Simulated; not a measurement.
`[CH3][Al]([OH])[SiH3]` + `[GaH2][SeH]` → `[CH3][Al]([OH])[Se][GaH2]` + SiH₄ at 298.15 K and 1 bar (cleavage of the Al–Si bond).

Gas-phase electronic energies from the program, PBE0-D4/def2-TZVP geometries. CCSD(T)/CBS is the MP2 limit (def2-TZVPP, def2-QZVPP) plus CCSD(T) − MP2 in def2-TZVPP, frozen cores. This one scheme is used for every species. For Ga, Se outer-core shells are correlated without core-valence functions, which leaves a few kJ/mol of doubt a bond. Scalar relativity is left out up to krypton. One conformer a species, not always the lowest. Close contacts that the SMILES don't draw, and that count in the energies: Ga···O 2.10 Å in `[CH3][Al]([OH])[Se][GaH2]`.

| species | CCSD(T)/CBS energy (Eh) | H − E (kJ/mol) | S (J/(mol·K)) |
| --- | --- | --- | --- |
| `[CH3][Al]([OH])[SiH3]` | -648.59287 | 217.8 | 380.1 |
| `[GaH2][SeH]` | -4326.46797 | 70.5 | 291.2 |
| `[CH3][Al]([OH])[Se][GaH2]` | -4683.65820 | 199.9 | 410.9 |
| SiH₄ | -291.46306 | 92.1 | 204.8 |

H − E and S are ideal-gas, rigid-rotor, harmonic terms from PBE0-D4/def2-TZVP, for one conformer and one mirror image of each species. 1 Eh = 2625.50 kJ/mol, R = 8.31446 J/(mol·K).

Task: By hand: ΔE, ΔH, ΔS and ΔG.

Result: ΔE = (-4683.65820) + (-291.46306) − (-648.59287) − (-4326.46797) = -0.06042 Eh = -158.6 kJ/mol. Δ(H − E) = 199.9 + 92.1 − 217.8 − 70.5 = 3.7, so ΔH = -154.9 kJ/mol. ΔS = 410.9 + 204.8 − 380.1 − 291.2 = -55.6 J/(mol·K). ΔG = -154.9 − 298.15 × (-55.6)/1000 = -138.3 kJ/mol.

Task: By hand: the equilibrium constant, and the temperature at which ΔG would vanish if ΔH and ΔS stayed fixed.

Result: log₁₀ K = −ΔG/(RT ln 10) = 24.2. ΔG = 0 at ΔH/ΔS = 2786 K, far beyond where these terms or the molecules hold.

ΔH outweighs TΔS. A doubt of 5 kJ/mol in ΔE shifts log₁₀ K by 0.9 here. Other conformers and mirror images would add mixing entropy, several J/(mol·K) or more a flexible species. Modes under 60 cm⁻¹, often nearly free rotors, make the harmonic entropy too high. These are equilibria of isolated gas molecules and say nothing of rates. Largest T1 diagnostic: 0.013 (customary marks: 0.02 for closed shells, 0.045 for open ones).

Wall times of runs on species here (5 to 11 atoms): PBE0-D4/def2-TZVPP single point (4 runs), 0.45 to 7 s each on 2 threads, plus one NVIDIA H100 GPU for one of the runs; CCSD(T)/def2-QZVPP single point, 12 s on 2 threads; CCSD(T)/def2-TZVPP single point (4 runs), 1 s to 4.5 min each on 2 threads, plus one NVIDIA H100 GPU for one of the runs; PBE0-D4/def2-TZVP vibrational analysis (4 runs), 9 s to 3.2 min each on 2 threads, plus one NVIDIA H100 GPU for one of the runs. They ran on AMD EPYC 7R13 or Intel Xeon Platinum 8488C (where recorded). Some hosts and some GPUs were shared, and the program was a development build.
